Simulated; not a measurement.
Input (wB97M-V/def2-TZVPD):

Input:
```yaml
crystal:
  periodic: [false, false, false]
  atoms:
    - {symbol: C, position_ang: [1.91623172, 0.40905177, 0.97483791]}
    - {symbol: C, position_ang: [1.16642263, 0.31831302, -0.30121380]}
    - {symbol: C, position_ang: [-0.34206676, -0.07248496, -0.18092180]}
    - {symbol: C, position_ang: [-1.08706441, 0.97042996, 0.65764564]}
    - {symbol: C, position_ang: [-0.47430030, -1.45264794, 0.46988755]}
    - {symbol: C, position_ang: [-0.93604635, -0.11335931, -1.59192697]}
    - {symbol: H, position_ang: [1.94096619, 1.32651635, 1.54622793]}
    - {symbol: H, position_ang: [2.39262861, -0.45951060, 1.40783329]}
    - {symbol: H, position_ang: [1.63871027, -0.42160061, -0.95595939]}
    - {symbol: H, position_ang: [1.20850944, 1.27955993, -0.82414083]}
    - {symbol: H, position_ang: [-2.15053944, 0.72842224, 0.71784762]}
    - {symbol: H, position_ang: [-0.99481307, 1.96631485, 0.21737117]}
    - {symbol: H, position_ang: [-0.69419915, 1.01326426, 1.67474372]}
    - {symbol: H, position_ang: [0.06155616, -2.21092871, -0.10631272]}
    - {symbol: H, position_ang: [-0.07089550, -1.45149056, 1.48375619]}
    - {symbol: H, position_ang: [-1.52283983, -1.75371574, 0.52551312]}
    - {symbol: H, position_ang: [-0.85301684, 0.85944625, -2.08212674]}
    - {symbol: H, position_ang: [-0.42104775, -0.84870662, -2.21448712]}
    - {symbol: H, position_ang: [-1.99407821, -0.38338631, -1.56011742]}
basis:
  gaussian:
    orbitals: def2-TZVPD
hamiltonian:
  xc: {name: wB97M-V}
magnetization: {spin_polarized: true, initial_magnetization: 1}
output: {forces: true}
```

End of the output:

```
integrals: 0.46 GiB planned
1707 factors; their error is unknown
integrals: 0.50 GiB planned
722 factors; integrals over basis functions are off by at most 1.3e-6 eV
0.60 GiB of the device are held for the grids
2.68 GiB of device memory are held for the factors and their scratch space
mean field: 4.42 GiB planned
mean field evaluation 1: about -6423.3974 eV, gradient 4.1e1 eV
mean field evaluation 2: about -6426.7526 eV, gradient 3.1e1 eV
mean field evaluation 4: about -6431.3575 eV, gradient 1.6e0 eV
mean field evaluation 8: about -6431.3909 eV, gradient 9.6e-2 eV
mean field evaluation 16: about -6431.3253 eV, gradient 7.6e-4 eV
mean field -6431.32530058 eV, -236.3468454873 hartree, gradient 2.9e-5 eV, S^2 0.753647; 0 other end points of the search recorded, 0 dependent functions left out
the calculation of the forces begins
reference -6431.32537301 eV, -236.3468481491 hartree; 25, 24 occupied and 314, 315 virtual orbitals, 1707 factors
Total energy: -6431.32537301 eV, -236.3468481491 hartree
Atom 0 at     1.916232     0.409052     0.974838 Å, force    -0.039879    -0.014055     0.051240 eV/Å
Atom 1 at     1.166423     0.318313    -0.301214 Å, force    -0.162965    -0.038811    -0.030980 eV/Å
Atom 2 at    -0.342067    -0.072485    -0.180922 Å, force     0.079725     0.019294     0.011192 eV/Å
Atom 3 at    -1.087064     0.970430     0.657646 Å, force     0.049393    -0.062977    -0.057259 eV/Å
Atom 4 at    -0.474300    -1.452648     0.469888 Å, force     0.011622     0.086384    -0.045685 eV/Å
Atom 5 at    -0.936046    -0.113359    -1.591927 Å, force     0.036398     0.002782     0.082882 eV/Å
Atom 6 at     1.940966     1.326516     1.546228 Å, force    -0.003552    -0.010634    -0.017231 eV/Å
Atom 7 at     2.392629    -0.459511     1.407833 Å, force    -0.008785     0.010060    -0.015627 eV/Å
Atom 8 at     1.638710    -0.421601    -0.955959 Å, force    -0.006613    -0.011620    -0.002355 eV/Å
Atom 9 at     1.208509     1.279560    -0.824141 Å, force    -0.011402     0.007316    -0.000888 eV/Å
Atom 10 at    -2.150539     0.728422     0.717848 Å, force     0.002720    -0.013890    -0.007433 eV/Å
Atom 11 at    -0.994813     1.966315     0.217371 Å, force     0.009566    -0.004462    -0.014164 eV/Å
Atom 12 at    -0.694199     1.013264     1.674744 Å, force     0.014721    -0.012832     0.008667 eV/Å
Atom 13 at     0.061556    -2.210929    -0.106313 Å, force     0.005794     0.010452    -0.013008 eV/Å
Atom 14 at    -0.070896    -1.451491     1.483756 Å, force     0.007213     0.016857     0.010968 eV/Å
Atom 15 at    -1.522840    -1.753716     0.525513 Å, force    -0.004443     0.014436    -0.005238 eV/Å
Atom 16 at    -0.853017     0.859446    -2.082127 Å, force     0.007376     0.006224     0.014491 eV/Å
Atom 17 at    -0.421048    -0.848707    -2.214487 Å, force     0.009968    -0.004023     0.013697 eV/Å
Atom 18 at    -1.994078    -0.383386    -1.560117 Å, force     0.003141    -0.000502     0.016729 eV/Å
Dipole moment:    -0.048696    -0.010445    -0.024131 e Å
```
